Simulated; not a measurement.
Isomers

Structures of C₂H₄BCl, singlet, relaxed at PBE0-D4/def2-TZVP (vibrations not checked; lower isomers may exist, and structures with a doubtful reference or unclear bonds are left out). Basis: def2-TZVPP; cores frozen in the correlated methods. B3LYP uses VWN-RPA correlation.

(1) Rank them by CCSD(T) energy, lowest first, and give each one's height above the lowest. Links in brackets join atoms within 1.22 times the sum of their covalent radii (1.1 for two metals). (To be estimated.)
A.
C₂H₄BCl ([Cl][CH]1[BH][CH2]1)
```
8
angstrom
Cl -1.0074 1.8274 -0.9873
C 0.0282 0.4905 -0.4879
B 0.7227 0.6398 0.8643
C -0.4070 -0.3674 0.7029
H 0.4411 -0.0377 -1.3383
H 1.4462 1.2714 1.5539
H -1.3556 -0.1646 1.1957
H -0.2228 -1.4301 0.5717
```
B.
C₂H₄BCl ([CH2][CH][BH][Cl])
```
8
angstrom
B 0.2852 -0.9047 0.7936
C -0.1226 -0.1652 -0.4834
C -0.2069 1.1691 -0.4830
Cl 0.4032 -2.6502 0.8244
H -0.4918 1.7398 -1.3622
H -0.3477 -0.7064 -1.3998
H 0.0110 1.7405 0.4148
H 0.5356 -0.3246 1.8063
```
C.
a complex of C₂H₃B ([BH2]1[C][CH]1) + HCl
```
8
angstrom
B -0.0945 0.6305 -1.0896
C -0.7608 -0.6960 -0.5384
C -1.2299 -0.5270 -1.7103
Cl 0.8007 -0.8873 2.8462
H -0.0636 1.3437 -2.0363
H 1.3802 0.1954 2.4841
H -0.5600 -1.1026 0.4358
H 0.5992 0.9540 -0.1674
```
D.
C₂H₄BCl ([CH3][CH][B][Cl])
```
8
angstrom
B -0.8718 0.2669 -1.4280
C 0.2133 0.4511 -0.5947
C 0.4533 -0.0945 0.7843
Cl -2.1783 0.0636 -2.4690
H 1.0000 1.0842 -1.0082
H 0.5825 0.7124 1.5123
H 1.3598 -0.7069 0.8154
H -0.3746 -0.7165 1.1276
```

(2) Do PBE-D4, r2SCAN-D4, PBE0-D4, B3LYP-D4, wB97M-V, HF, MP2 give the same order? (Judge from chemistry; the calculation decides.)

T1 diagnostic: at most 0.012.

For scale, one of the runs: CCSD(T)/def2-TZVPP, 191 basis functions, launched by `dft run in.yaml --threads 2 --pin off --events-out ev --progress --plain --max-ram 4352MiB`. Hardware: 2 CPU threads of an Arm Neoverse V2, shared host. Wall time 51 s; peak host memory 2.1 GiB.

## Answers

(1) The calculation gives: B (0.0 kJ/mol), D (102.9 kJ/mol), A (227.7 kJ/mol), C (399.1 kJ/mol). Heights count from the lowest.

(2) The calculation gives: All do.
